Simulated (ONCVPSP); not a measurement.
Which change was made? (Am, ONCV)

- Element: Am (Z = 95)
- Generator: ONCVPSP 4.0.1
- Type: optimised norm-conserving Vanderbilt (ONCV)
- Functional: PBE
- Relativity: scalar-relativistic
- Frozen core: [Xe] 4f14 5d10
- Valence charge: 17
- Reference configuration: 5f7 6s2 6p6 7s1.5 (charge +0.5)
- Partial waves: 6s+7s: rc 2.20 bohr, ncon 4, nbas 9, qcut 4.1 1/bohr, 2 projectors; 6p: rc 1.95 bohr, ncon 4, nbas 7, qcut 4.7 1/bohr, 2 projectors, debl 1.1 Ha; d scattering state at 0.05 Ha: rc 1.75 bohr, ncon 4, nbas 8, qcut 6.5 1/bohr, 2 projectors, debl 2.4 Ha; 5f: rc 1.20 bohr, ncon 4, nbas 9, qcut 8.1 1/bohr, 1 projector
- Local potential: polynomial inside 1.10 bohr (lpopt 5, dvloc0 1 Ha)
- Core correction: none

Cutoffs, loose and tight: the cutoffs (Ha) at which the residual kinetic energy of the hardest occupied pseudo-wave falls to 1 and 0.1 mHa per electron. They do not see the model core or the augmentation charge, which bear on the density cutoff. Test errors are all-electron minus pseudo excitation energies from the reference, over the configurations 5f7 6s2 6p6 7s2; 5f7 6s2 6p6 7s1; 5f7 6s2 6p6 7s0; 5f7 6s2 6p6 7s1 7p1; variants that change the core or the reference have their own tests.

The base gives: outcome: generated; cutoff, loose: 232 Ha; cutoff, tight: 279 Ha; bound ghosts: s, p, d; GHOST(+) flags above zero: d; largest test error (meV): -8.6.

Problem. After one change the result is: outcome: generated; cutoff, loose: 276 Ha; cutoff, tight: 304 Ha; bound ghosts: s, p, d; GHOST(+) flags above zero: d; largest test error (meV): -8.7. Which change was it?
A. local potential polynomial inside 1.10 bohr (lpopt 5, dvloc0 9 Ha)
B. all radii scaled by about 1.05 (s 2.30, p 2.04, d 1.84, f 1.26 bohr); local potential polynomial inside 1.16 bohr (lpopt 5, dvloc0 1 Ha)
C. f: ncon 5, nbas 10

Solution. C. The others give: all radii scaled by about 1.05 (s 2.30, p 2.04, d 1.84, f 1.26 bohr); local potential polynomial inside 1.16 bohr (lpopt 5, dvloc0 1 Ha) → outcome: generated; cutoff, loose: 208 Ha; cutoff, tight: 240 Ha; bound ghosts: s; GHOST(+) flags above zero: p, d; largest test error (meV): -8.5 | local potential polynomial inside 1.10 bohr (lpopt 5, dvloc0 9 Ha) → outcome: generated; cutoff, loose: 232 Ha; cutoff, tight: 279 Ha; bound ghosts: s, d; GHOST(+) flags above zero: p; largest test error (meV): -8.9.

Run times: 4 timed runs behind this took 4.6 to 4.7 s of wall time each, on one thread (processor not recorded).
